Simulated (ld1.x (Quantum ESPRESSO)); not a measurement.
## Building the ultrasoft potential for nickel (Ni) (BLYP, fully relativistic).

ld1.x (Quantum ESPRESSO) 7.5 input, shortened:

```
&input
   title='Ni', zed=28., rel=2, dft='BLYP', iswitch=3,
   config='[Ar] 3d8 4s2 4p0', rel_dist='average'
 /
 &inputp
   pseudotype=3, tm=.true., lloc=-2, rcloc=2.40,
   nlcc=.false.,
   which_augfun='PSQ', rmatch_augfun=1.60
 /
6
4S  1  0   2.00   0.00  1.95  2.20  0.0
4S  1  0   0.00   0.35  1.95  2.20  0.0
4P  2  1   0.00   0.00  2.95  3.45  0.0
4P  2  1   0.00   0.20  2.95  3.45  0.0
3D  3  2   8.00   0.00  1.55  1.65  0.0
3D  3  2   0.00  -0.15  1.55  1.65  0.0
 &test
   configts(1)='3d8 4s2 4p0'
 /
```

Open shells are filled in proportion to 2j + 1 (rel_dist='average').

All-electron outer shells of the reference configuration (BLYP, scalar-relativistic, ld1.x):

```csv
shell,level (eV),outermost node (bohr),outermost maximum (bohr)
3s,-110.77,0.30,0.64
3p,-71.19,0.27,0.65
3d,-8.78,–,0.63
4s,-5.60,0.92,2.21
4p,-1.19,1.00,3.21
```

Problem. Does the generator finish with these settings?

Solution. Yes, a potential is produced and its reference levels are reproduced.

Problem. Estimate the cutoffs (Ry, on a coarse ladder) from which the occupation-weighted sum of valence levels, in a spherical-Bessel basis at the reference potential, stays within 10 and 1 mRy of its value at 400 Ry.

Solution. 40 Ry and 70 Ry.

Problem. What does a ghost test show?

Solution. No extra level below or beside the all-electron valence levels (s, p1/2, p3/2, d3/2, d5/2, f tested).

Problem. Is the overlap operator S = 1 + Σ q|β⟩⟨β| positive definite (Bessel basis up to 400 Ry)?

Solution. Yes: its lowest eigenvalue is 0.43 (s channel).

Problem. Which valence shell sets the plane-wave cutoff?

Solution. 3d: its level needs 40 Ry to come within 1 mRy, against 8 Ry for 4s.

Its largest configuration-test error is +123 meV (3d8 4s0 4p0). Test run stopped at test 3 of 7 (negative rho).

Run time: the run behind this needed 2.1 s of wall time on one thread (processor not recorded).
